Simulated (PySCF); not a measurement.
PySCF input (M06-2X/def2-TZVPD):

```python
from pyscf import gto, scf, dft

mol = gto.M(
    atom='''
    Si   -0.01014766    0.01439914    0.63311610
    F     1.06775889   -0.71365869   -0.45945974
    F    -1.05197364    0.69126002   -0.52538753
    ''',
    basis='def2-tzvpd',
    charge=-1,
    spin=1,
    verbose=4,
)

mf = dft.UKS(mol, xc='m062x').density_fit(auxbasis='def2-universal-jkfit')
mf.grids.level = 4
mf.conv_tol = 1e-9
mf.max_cycle = 100
mf.max_memory = 1500
mf.kernel()
if not mf.converged:
    mf = mf.newton()
    mf.kernel(mf.make_rdm1())
for _ in range(2):
    mo, _, stable, _ = mf.stability(return_status=True)
    if stable:
        break
    mf.kernel(mf.make_rdm1(mo, mf.mo_occ))
mf.analyze()
```

Output:

```
PySCF version 2.14.0

[INPUT] verbose = 4
[INPUT] num. atoms = 3
[INPUT] num. electrons = 33
[INPUT] charge = -1
[INPUT] spin (= nelec alpha-beta = 2S) = 1
[INPUT] symmetry False subgroup None
[INPUT] Mole.unit = angstrom
[INPUT] Symbol           X                Y                Z      unit          X                Y                Z       unit  Magmom
[INPUT]  1 Si    -0.010147660000   0.014399140000   0.633116100000 AA   -0.019176298205   0.027210431029   1.196416034053 Bohr   0.0
[INPUT]  2 F      1.067758890000  -0.713658690000  -0.459459740000 AA    2.017771869170  -1.348619470516  -0.868253073864 Bohr   0.0
[INPUT]  3 F     -1.051973640000   0.691260020000  -0.525387530000 AA   -1.987942069862   1.306292118661  -0.992838540962 Bohr   0.0

nuclear repulsion = 95.3510218575661
number of shells = 43
number of NR pGTOs = 179
number of NR cGTOs = 123
basis = def2-tzvpd
ecp = {}

******** <class 'pyscf.df.df_jk.DFUKS'> ********
method = DFUKS
initial guess = minao
damping factor = 0
level_shift factor = 0
DIIS = <class 'pyscf.scf.diis.CDIIS'>
diis_start_cycle = 1
diis_space = 8
diis_damp = 0
SCF conv_tol = 1e-09
SCF conv_tol_grad = None
SCF max_cycles = 100
direct_scf = False
number electrons alpha = 17  beta = 16
XC library pyscf.dft.libxc version 7.1.2
    S. Lehtola, C. Steigemann, M. J. T. Oliveira, and M. A. L. Marques,  SoftwareX 7, 1–5 (2018)
XC functionals = m062x
    Y. Zhao and D. G. Truhlar,  Theor. Chem. Acc. 120, 215 (2008)
    Y. Zhao and D. G. Truhlar,  Theor. Chem. Acc. 120, 215 (2008)
radial grids:
    Treutler-Ahlrichs [JCP 102, 346 (1995); DOI:10.1063/1.469408] (M4) radial grids

becke partition: Becke, JCP 88, 2547 (1988); DOI:10.1063/1.454033
pruning grids: <function nwchem_prune>
grids dens level: 4
symmetrized grids: False
atomic radii adjust function: <function treutler_atomic_radii_adjust>
small_rho_cutoff = 0
Set gradient conv threshold to 3.16228e-05
tot grids = 86592
******** <class 'pyscf.df.df.DF'> ********
auxbasis = def2-universal-jkfit
init E= -489.133086061338
  alpha nocc = 17  HOMO = -0.0788790290672878  LUMO = -0.00463103649909162
  beta  nocc = 16  HOMO = -0.308327266264371  LUMO = -0.0788790290672807

WARN: HOMO -0.0788790290672878 >= LUMO -0.0788790290672807

cycle= 1 E= -489.206929098779  delta_E= -0.0738  |g|=  0.5  |ddm|= 0.964
[...]
  beta  nocc = 16  HOMO = -0.0972311017851482  LUMO = 0.15539567783966
  HOMO = 0.0327973855526  LUMO = 0.15539567784  gap/eV = 3.33607
Extra cycle  E= -489.299275886292  delta_E= -4.12e-11  |g|= 1.07e-05  |ddm|= 3.23e-05
converged SCF energy = -489.299275886292  <S^2> = 0.75659497  2S+1 = 2.0065841
uhf_internal: lowest eigs of H = [0.12636434 0.13195225 0.16040182]
<class 'pyscf.df.df_jk.DFUKS'> wavefunction is stable in the internal stability analysis
**** SCF Summaries ****
Total Energy =                        -489.299275886291525
Nuclear Repulsion Energy =              95.351021857566110
One-electron Energy =                 -878.105634350520745
Two-electron Energy =                  293.455336606663082
Two-electron Coulomb Energy =          335.456481309429080
DFT Exchange-Correlation Energy =      -42.001144702766027
HOMO-LUMO gap [eV] =                     3.336069456817188
**** MO energy ****
                             alpha | beta                alpha | beta
MO #1   energy= -66.8230143535201  | -66.8188112668061  occ= 1 | 1
MO #2   energy= -25.0061014257257  | -25.0044377500958  occ= 1 | 1
MO #3   energy= -25.0060875832493  | -25.0044233041235  occ= 1 | 1
MO #4   energy= -5.3521628426643   | -5.35052334457737  occ= 1 | 1
MO #5   energy= -3.66491082848759  | -3.66037986826387  occ= 1 | 1
MO #6   energy= -3.66169489276013  | -3.65877334197609  occ= 1 | 1
MO #7   energy= -3.65978078549447  | -3.65282387244156  occ= 1 | 1
MO #8   energy= -1.09758516108596  | -1.0933297281362   occ= 1 | 1
MO #9   energy= -1.08079408986695  | -1.07678926848262  occ= 1 | 1
MO #10  energy= -0.414238608229581 | -0.403665875386643 occ= 1 | 1
MO #11  energy= -0.343741287350116 | -0.341095782873407 occ= 1 | 1
MO #12  energy= -0.321309234502637 | -0.318064365573533 occ= 1 | 1
MO #13  energy= -0.320360601273507 | -0.305247288904821 occ= 1 | 1
MO #14  energy= -0.298382784760205 | -0.284177830738514 occ= 1 | 1
MO #15  energy= -0.276135172326081 | -0.275207829646567 occ= 1 | 1
MO #16  energy= -0.127111129007091 | -0.0972311017851482 occ= 1 | 1
MO #17  energy= 0.0327973855525556 | 0.15539567783966   occ= 1 | 0
MO #18  energy= 0.174756236616119  | 0.174147606197605  occ= 0 | 0
MO #19  energy= 0.192270619871309  | 0.186101615976275  occ= 0 | 0
MO #20  energy= 0.215906047949278  | 0.204478387519169  occ= 0 | 0
MO #21  energy= 0.232546751047826  | 0.219604412904574  occ= 0 | 0
MO #22  energy= 0.251913223996721  | 0.226481609293562  occ= 0 | 0
MO #23  energy= 0.267934590229937  | 0.243362476947817  occ= 0 | 0
MO #24  energy= 0.282355551095001  | 0.250623199938252  occ= 0 | 0
MO #25  energy= 0.294506476938244  | 0.266594386758343  occ= 0 | 0
MO #26  energy= 0.296797975341152  | 0.275723899313408  occ= 0 | 0
MO #27  energy= 0.305024757829771  | 0.302184405140713  occ= 0 | 0
MO #28  energy= 0.325503559116747  | 0.30721639190318   occ= 0 | 0
MO #29  energy= 0.333971169592448  | 0.307464860675009  occ= 0 | 0
MO #30  energy= 0.345167511331178  | 0.326498979116691  occ= 0 | 0
MO #31  energy= 0.361873096122045  | 0.35588848120374   occ= 0 | 0
MO #32  energy= 0.459992155523199  | 0.452372489486913  occ= 0 | 0
MO #33  energy= 0.478266894961811  | 0.453213347740333  occ= 0 | 0
MO #34  energy= 0.509406932682461  | 0.48410429675958   occ= 0 | 0
MO #35  energy= 0.525285169596818  | 0.520012458867678  occ= 0 | 0
MO #36  energy= 0.526052624527628  | 0.521612356347509  occ= 0 | 0
MO #37  energy= 0.574764629070358  | 0.585152271621914  occ= 0 | 0
MO #38  energy= 0.588623013763232  | 0.586183356121009  occ= 0 | 0
MO #39  energy= 0.597042107042367  | 0.596258271201494  occ= 0 | 0
MO #40  energy= 0.630905593820613  | 0.637895602764588  occ= 0 | 0
MO #41  energy= 0.680700783046409  | 0.679827269161664  occ= 0 | 0
MO #42  energy= 0.68257994380365   | 0.6812069678796    occ= 0 | 0
MO #43  energy= 0.727576953979377  | 0.730437346998873  occ= 0 | 0
MO #44  energy= 0.743690010058612  | 0.739863262126812  occ= 0 | 0
MO #45  energy= 0.801653230764963  | 0.801080549054638  occ= 0 | 0
MO #46  energy= 0.835585752548984  | 0.832784915328595  occ= 0 | 0
MO #47  energy= 0.842752840888974  | 0.835530196536147  occ= 0 | 0
MO #48  energy= 0.848561560793863  | 0.84435560456697   occ= 0 | 0
MO #49  energy= 0.85070274206209   | 0.84812470764625   occ= 0 | 0
MO #50  energy= 0.86567369386129   | 0.865561939074189  occ= 0 | 0
MO #51  energy= 0.879846429975745  | 0.868784698924335  occ= 0 | 0
MO #52  energy= 0.938629588327565  | 0.920165174378928  occ= 0 | 0
MO #53  energy= 1.04038121540341   | 1.0396703867851    occ= 0 | 0
MO #54  energy= 1.07611746690731   | 1.07758506542465   occ= 0 | 0
MO #55  energy= 1.08324381559502   | 1.08210544197437   occ= 0 | 0
MO #56  energy= 1.21132371234541   | 1.21052176118786   occ= 0 | 0
MO #57  energy= 1.25926007019247   | 1.26479142788687   occ= 0 | 0
MO #58  energy= 1.26412373009589   | 1.28847785958185   occ= 0 | 0
MO #59  energy= 1.28004324552284   | 1.29694350712536   occ= 0 | 0
MO #60  energy= 1.29208534341501   | 1.30307891013649   occ= 0 | 0
MO #61  energy= 1.29959633107641   | 1.31427053652606   occ= 0 | 0
MO #62  energy= 1.30551057574467   | 1.31917457378512   occ= 0 | 0
MO #63  energy= 1.32979492359166   | 1.33071829477173   occ= 0 | 0
MO #64  energy= 1.36807552692828   | 1.37683044273097   occ= 0 | 0
MO #65  energy= 1.37948483546765   | 1.4048512786483    occ= 0 | 0
MO #66  energy= 1.39399699236055   | 1.40637770906788   occ= 0 | 0
MO #67  energy= 1.40826951508825   | 1.4211899232843    occ= 0 | 0
MO #68  energy= 1.49271853346601   | 1.48989185411498   occ= 0 | 0
MO #69  energy= 1.60039194630029   | 1.61353526604261   occ= 0 | 0
MO #70  energy= 1.61946686238371   | 1.62349519828468   occ= 0 | 0
MO #71  energy= 1.68338160107247   | 1.73351002410699   occ= 0 | 0
MO #72  energy= 1.73047378982789   | 1.73791957016796   occ= 0 | 0
MO #73  energy= 1.77000952167367   | 1.77251480654871   occ= 0 | 0
MO #74  energy= 1.79528987163724   | 1.80878553712697   occ= 0 | 0
MO #75  energy= 1.99046490095492   | 2.0076105776343    occ= 0 | 0
MO #76  energy= 2.51422942348758   | 2.51633703469868   occ= 0 | 0
MO #77  energy= 2.52047839321001   | 2.5213639016321    occ= 0 | 0
MO #78  energy= 2.53591112170646   | 2.53546292899948   occ= 0 | 0
MO #79  energy= 2.54627901732671   | 2.54700663173548   occ= 0 | 0
MO #80  energy= 2.64679783646774   | 2.65663594706502   occ= 0 | 0
MO #81  energy= 2.65487257674957   | 2.65751216358572   occ= 0 | 0
MO #82  energy= 2.69582419739921   | 2.70615773357145   occ= 0 | 0
MO #83  energy= 2.82609903093448   | 2.8309140778797    occ= 0 | 0
MO #84  energy= 2.87323754849682   | 2.8732876892855    occ= 0 | 0
MO #85  energy= 3.01734786749963   | 3.01828459985597   occ= 0 | 0
MO #86  energy= 3.59699638456559   | 3.60143974376455   occ= 0 | 0
MO #87  energy= 3.64353794533756   | 3.64997875627429   occ= 0 | 0
MO #88  energy= 3.66759684064107   | 3.66905460027844   occ= 0 | 0
MO #89  energy= 3.70142273833679   | 3.7019886643319    occ= 0 | 0
MO #90  energy= 4.00934747848874   | 4.01241528055676   occ= 0 | 0
MO #91  energy= 4.09092921528202   | 4.0931210487014    occ= 0 | 0
MO #92  energy= 4.29218029670491   | 4.29618469545361   occ= 0 | 0
MO #93  energy= 4.50600486556649   | 4.51245314054644   occ= 0 | 0
MO #94  energy= 6.37847277860813   | 6.44163953450668   occ= 0 | 0
MO #95  energy= 6.52632704336353   | 6.53912005524512   occ= 0 | 0
MO #96  energy= 6.59414984360772   | 6.61126190821516   occ= 0 | 0
MO #97  energy= 7.12656995235477   | 7.12653288083536   occ= 0 | 0
MO #98  energy= 7.14414921893081   | 7.14488380373458   occ= 0 | 0
MO #99  energy= 7.14630165396603   | 7.14671284466645   occ= 0 | 0
MO #100 energy= 7.14650636363812   | 7.14757419034531   occ= 0 | 0
MO #101 energy= 7.14690078911183   | 7.1478480845749    occ= 0 | 0
MO #102 energy= 7.15256153375594   | 7.15300996494958   occ= 0 | 0
MO #103 energy= 7.15388163675113   | 7.15461810623802   occ= 0 | 0
MO #104 energy= 7.17660015685631   | 7.17690170845401   occ= 0 | 0
[...]
```
